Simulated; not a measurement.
Reactions of `[GeH3][Se][GeH3]`.

Program: an electronic-structure code. Geometries: PBE0-D4/def2-TZVP. ΔE: electronic, gas phase. CCSD(T)/CBS adds triple-zeta CCSD(T) − MP2 to the extrapolated MP2 energy (def2 sets, frozen cores). This one scheme is used for every species, atoms too. Functionals use def2-TZVPP. B3LYP here is the variant with VWN-RPA as its local correlation; programs differ in this. No spin–orbit coupling; open shells (•) take unrestricted orbitals. Spin–orbit coupling would lower the free atoms: clearly for Ge, Se. For Ge, Se outer-core shells are correlated without core-valence functions, so the limit isn't a true one: a few kJ/mol of doubt a bond, and 10 to 20 or more in all where bonds break to atoms. Scalar relativity is left out up to krypton. One conformer a species, not always the lowest.

```json
{"reaction": "`[GeH3][Se][GeH3]` + CH₄ → `C[Se][GeH3]` + GeH₄", "B2PLYP (kcal/mol)": "27.5", "B3LYP-D4 (kcal/mol)": "27.7", "PBE0-D4 (kcal/mol)": "28.2", "HF/CBS(def2) (kcal/mol)": "28.0", "CCSD(T)/CBS(def2) (kcal/mol)": "28.0"}
{"reaction": "`[GeH3][Se][GeH3]` + `N=C=O` → `O=C=[N][GeH3]` + `[GeH3][SeH]`", "B2PLYP (kcal/mol)": "4.0", "B3LYP-D4 (kcal/mol)": "5.3", "PBE0-D4 (kcal/mol)": "6.7", "HF/CBS(def2) (kcal/mol)": "0.0", "CCSD(T)/CBS(def2) (kcal/mol)": "5.4"}
{"reaction": "`[GeH3][Se][GeH3]` → 2 Ge• + 6 H• + Se•", "B2PLYP (kcal/mol)": "547.4", "B3LYP-D4 (kcal/mol)": "553.3", "PBE0-D4 (kcal/mol)": "549.6", "HF/CBS(def2) (kcal/mol)": "404.1", "CCSD(T)/CBS(def2) (kcal/mol)": "563.4"}
{"reaction": "`[GeH3][Se][GeH3]` + `O=C[SeH]` → `O=C[Se][GeH3]` + `[GeH3][SeH]`", "B2PLYP (kcal/mol)": "-1.3", "B3LYP-D4 (kcal/mol)": "-1.0", "PBE0-D4 (kcal/mol)": "-0.8", "HF/CBS(def2) (kcal/mol)": "-0.7", "CCSD(T)/CBS(def2) (kcal/mol)": "-1.1"}
{"reaction": "`[GeH3][Se][GeH3]` + `B[SiH2]O` → `O[SiH2][BH][GeH3]` + `[GeH3][SeH]`", "B2PLYP (kcal/mol)": "14.5", "B3LYP-D4 (kcal/mol)": "14.1", "PBE0-D4 (kcal/mol)": "13.3", "HF/CBS(def2) (kcal/mol)": "17.4", "CCSD(T)/CBS(def2) (kcal/mol)": "13.9"}
{"reaction": "`[GeH3][Se][GeH3]` + CH₃SH → `C[S][GeH3]` + `[GeH3][SeH]`", "B2PLYP (kcal/mol)": "4.3", "B3LYP-D4 (kcal/mol)": "4.4", "PBE0-D4 (kcal/mol)": "4.5", "HF/CBS(def2) (kcal/mol)": "4.7", "CCSD(T)/CBS(def2) (kcal/mol)": "4.8"}
{"reaction": "`[GeH3][Se][GeH3]` → `[GeH3]`• + `[GeH3][Se]`•", "B2PLYP (kcal/mol)": "71.6", "B3LYP-D4 (kcal/mol)": "71.4", "PBE0-D4 (kcal/mol)": "74.2", "HF/CBS(def2) (kcal/mol)": "48.6", "CCSD(T)/CBS(def2) (kcal/mol)": "78.1"}
{"reaction": "`[GeH3][Se][GeH3]` + `O[SiH2]F` → `F[SiH2][O][GeH3]` + `[GeH3][SeH]`", "B2PLYP (kcal/mol)": "4.9", "B3LYP-D4 (kcal/mol)": "5.5", "PBE0-D4 (kcal/mol)": "7.9", "HF/CBS(def2) (kcal/mol)": "1.4", "CCSD(T)/CBS(def2) (kcal/mol)": "6.4"}
{"reaction": "`[GeH3][Se][GeH3]` + `N[SiH](F)Cl` → `F[SiH](Cl)[NH][GeH3]` + `[GeH3][SeH]`", "B2PLYP (kcal/mol)": "12.1", "B3LYP-D4 (kcal/mol)": "12.7", "PBE0-D4 (kcal/mol)": "13.9", "HF/CBS(def2) (kcal/mol)": "11.1", "CCSD(T)/CBS(def2) (kcal/mol)": "12.5"}
```

Largest T1 diagnostic: 0.018, for `N=C=O`.

Wall-clock times of runs on species here (4 to 11 atoms): PBE0-D4/def2-TZVPP single point (19 runs), 0.25 to 18 s each on 2 to 4 threads; B3LYP-D4/def2-TZVPP single point (19 runs), 0.4 to 36 s each on 2 to 4 threads; PBE0-D4/def2-TZVP relaxation (19 runs), 0.85 to 89 s each on 2 to 4 threads; CCSD(T)/def2-TZVPP single point (19 runs), 0.55 s to 6.2 min each on 2 to 4 threads, plus one NVIDIA H100 GPU for 2 of the runs; PBE0-D4/def2-TZVP vibrational analysis (16 runs), 1.7 s to 2.4 min each on 2 to 4 threads. They ran on various AMD EPYC, Arm Neoverse and Intel Xeon processors (where recorded). Some hosts and some GPUs were shared with other jobs. The program was a development build.
